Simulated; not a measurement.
The numbers below are computed, except where a source is named.
The radium ion Ra83+, 5 electrons, occupied as [He] 2s2 2p1.

Code: a radial shooting solver on a logarithmic mesh with Libxc functionals. Model: non-relativistic Kohn-Sham, TPSS, spin-polarised, spherical densities, point nucleus; open shells are filled with parallel spins first (spin-orbit coupling, left out, can overturn this in heavy ions); meta-GGA in the generalised Kohn-Sham scheme; relativity is left out, which matters for an element this heavy.

Energy parts (eV):
total: -284209.22
kinetic: 284205.09
electron-nucleus: -573905.23
Hartree: 7759.82
exchange-correlation: -2268.90

Orbitals (lengths in bohr, moments of r in powers of bohr):
| orbital | occ. | eigenvalue (eV) | <r> | <r^2> |
|---|---|---|---|---|
| 1s up | 1 | -101857.3 | 0.01714 | 0.0003923 |
| 1s down | 1 | -101828.8 | 0.01714 | 0.0003920 |
| 2s up | 1 | -24585.16 | 0.06956 | 0.005647 |
| 2s down | 1 | -24539.67 | 0.06963 | 0.005659 |
| 2p up | 1 | -24346.33 | 0.05837 | 0.004094 |
| 2p down | 0 | -24283.02 | 0.05846 | 0.004107 |

The highest occupied level is 2p up at -24346 eV. The density falls to 0.001 e/bohr^3 at r = 0.26 bohr. For comparison, the ionisation energy in NIST's Atomic Spectra Database is 28370 eV (theoretical). In exact Kohn-Sham theory the highest level is minus the ionisation energy, but local and semilocal functionals leave it too shallow, through self-interaction and a potential that decays too fast; potentials with the right tail come closer. Summed over all electrons, <r^2> = 0.01619 bohr^2, which gives a Langevin (diamagnetic) susceptibility term of -0.0128 x 10^-6 cm^3/mol. The spin density at the nucleus is 12.1 e/bohr^3 (1s -90.1, 2s 102.2). Virial ratio -V/T = 2.00001. The electron density at the nucleus is 4.816e+05 e/bohr^3. Spin moment in Bohr magnetons: 1.

The calculation behind this needed 0.05 s of wall time on one thread (processor not recorded).
